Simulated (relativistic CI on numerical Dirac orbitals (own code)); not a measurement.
Calculated at this level of theory: Dirac-Coulomb-Breit CI, KLI orbitals optimised for each configuration, a model potential for QED, unscaled Slater integrals (own radial code, finite nucleus).

Configurations in the expansion (outside the closed core [Ar] 3d10): 4s2.4p6, 4s2.4p5.4d, 4s2.4p5.4f, 4s.4p6.4d, 4s.4p6.4f, 4s2.4p5.5s, 4s2.4p5.5p, 4p6.4d.4f, 4s2.4p5.5d, 4s.4p6.5s, 4s2.4p5.5f, 4s2.4p5.5g, 4s.4p6.5p, 4s2.4p5.6s, 4s.4p6.5d, 4p6.4f.5s, 4s2.4p5.6p, 4s.4p6.5f, 4s2.4p5.6d, 4s.4p6.5g, 4s2.4p5.6f, 4p6.4d2, 4p5.4d3, 4p5.4d2.4f, 4p5.4d2.5s, 4p5.4d2.5p, 4p6.4f2, 4p5.4d.4f2, 4p5.4f3, 4p5.4f2.5s, 4p5.4f2.5p, 4p6.4d.5s, 4p5.4d.4f.5s, 4p5.4d.5s2, 4p5.4d.5s.5p. Double excitations out of closed p, d and f shells are left out; levels of such configurations are missing from the list, as are those of other unlisted configurations, and high levels can miss mixing partners. These lack a partner that the ground configuration has and come out too high: 4s2.4p5.5d, 4s2.4p5.5f, 4s2.4p5.5g, 4s2.4p5.6s, 4s2.4p5.6p.

At this charge energies of transitions that change n are usually good to better than 1 %, and those within a shell (Δn = 0) to a few per cent.

Outline of the computed level scheme of Lv LXXXI. Lowest level of each configuration: 4s2.4p6 1S_0 at 0.00 eV; 4s2.4p5.4d 3P°_0 at 308.68 eV; 4s2.4p5.4f 3D_1 at 877.89 eV; 4s.4p6.4d 3D_1 at 1726.64 eV; 4s2.4p5.5s 3P°_2 at 2066.84 eV; 4s2.4p5.5p 3P_1 at 2181.24 eV; 4s.4p6.4f 3F°_2 at 2292.47 eV; 4s2.4p5.5d 3P°_0 at 2869.59 eV.

Some strong electric-dipole decays among the lowest 45 levels: 4s2.4p5.4d 3D°_1 → 4s2.4p6 1S_0 (7.2e+13 s⁻¹); 4s2.4p5.5s 1P°_1 → 4s2.4p6 1S_0 (6.9e+13 s⁻¹); 4s.4p6.4d 3D_2 → 4s2.4p5.4d 3F°_3 (5.6e+13 s⁻¹); 4s.4p6.4f 3F°_3 → 4s2.4p5.4f 3G_4 (5.2e+13 s⁻¹); 4s.4p6.4d 3D_3 → 4s2.4p5.4d 3F°_4 (5.0e+13 s⁻¹); 4s.4p6.4f 3F°_4 → 4s2.4p5.4f 3G_5 (5.0e+13 s⁻¹); 4s2.4p5.5p 3D_2 → 4s2.4p5.4d 3F°_3 (3.8e+13 s⁻¹); 4s.4p6.4d 3D_1 → 4s2.4p5.4d 3P°_1 (3.5e+13 s⁻¹).

LS names give the leading component of a level, which can be under half, so a name can repeat, a term be missing and a line seem to break the LS rules.

Timing: the calculation behind this took 5.8 s on one thread of Intel Xeon Platinum 8488C (Sapphire Rapids). The host was shared, so the time is rough.
